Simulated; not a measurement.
# Computed against measured: atomisation enthalpy at 298 K

10 molecules with halogens; the atomisation enthalpy at 298 K in kJ/mol, computed less measured. Shapes, held fixed at every level: PBE0-D4/def2-TZVP. Flexible molecules stand in one conformer, not always the lowest. Thermal terms are harmonic and unscaled (PBE0-D4/def2-TZVP); the spin-orbit lowering of the free atoms is taken from their spectra. Programs: an electronic-structure code. Measured values: Active Thermochemical Tables, CRC Handbook of Chemistry and Physics, NIST-JANAF tables.

Levels: A = HF/def2-SVP; B = B2PLYP/def2-TZVPP; C = CCSD/def2-TZVPP.

| molecule | from tabulated heats | A | B | C |
| --- | --- | --- | --- | --- |
| CBrF3 (bromofluoroform) | 1719 | -642 | -33 | -116 |
| CH2ClF (chlorofluoromethane) | 1617 | -495 | -22 | -79 |
| GeF4 (SMILES [F][Ge]([F])([F])[F]) | 1880 | -642 | -10 | -64 |
| C2H2Br2Cl2 (1,2-dibromo-1,2-dichloroethane) | 2373 | -834 | -50 | -144 |
| C2H3F3 (1,1,1-trifluoroethane) | 3070 | -857 | -29 | -130 |
| C2H5I (iodoethane) | 2638 | -691 | -33 | -99 |
| Si(CH3)F3 (methyltrifluorosilane) | 3292 | -851 | -2 | -88 |
| C3H6Cl2 (2,2-dichloropropane) | 3874 | -1032 | -60 | -168 |
| C4H9Br (1-bromobutane) | 5048 | -1249 | -60 | -179 |
| C4H9Cl (1-chloro-2-methylpropane) | 5110 | -1257 | -61 | -183 |

(1) Sum up the errors.

## Answers

(1) 
```csv
level,kind,mean error,mean absolute error,worst case
HF/def2-SVP,Hartree–Fock,-855.0,855.0,C4H9Cl
B2PLYP/def2-TZVPP,double hybrid,-36.0,36.0,C4H9Cl
CCSD/def2-TZVPP,coupled cluster or CI,-125.0,125.0,C4H9Cl
```

On this set B2PLYP/def2-TZVPP has the smallest mean absolute error and HF/def2-SVP the largest. HF/def2-SVP is too low in 10 of 10; B2PLYP/def2-TZVPP is too low in 10 of 10; CCSD/def2-TZVPP is too low in 10 of 10. The heats of GeF4 (tetrafluorogermane), C2H2Br2Cl2 (1,2-dibromo-1,2-dichloroethane), C2H3F3 (1,1,1-trifluoroethane), C3H6Cl2 (2,2-dichloropropane), C4H9Br (1-bromobutane), C4H9Cl (1-chloro-2-methylpropane) come from older tables and can be uncertain by 10 kJ/mol or more. The molecules' own spin-orbit lowering is left out, so errors for iodides read a little too negative. Heats of the atoms come from ATcT where it has them. The levels differ in basis as well as in method. The tabulated value of Si(CH3)F3 is in doubt (older tables, estimates, or at odds with other calculations) and kept here. Over the 9 molecules whose values aren't doubted the mean absolute errors are A 855.4; B 39.8; C 129.1. For HF/def2-SVP the error tends to grow with the atomisation enthalpy. Hartree–Fock lacks correlation and underbinds. Correlated wave functions converge slowly with the basis. CCSD also lacks the triples, which bind further. For atoms past krypton def2 sets carry core potentials with scalar relativity. Relativity is left out for Br, Ge. Outer-core shells of Br, Ge, I are correlated, in sets that cover them unevenly. The set is small.

Time and hardware: 40 timed runs behind this (inputs of 5 to 14 atoms) took 0.35 s to 5 min of wall time each (median 7.8 s), on 2 to 4 threads of various AMD EPYC, Arm Neoverse and Intel Xeon processors (where recorded), plus one NVIDIA H100 GPU for 7 of the runs. Launch command of the longest: `dft run in.yaml --threads 4 --pin off --events-out ev --progress --plain --max-ram 10444MiB`. Some hosts and some GPUs were shared, and the program was a development build.
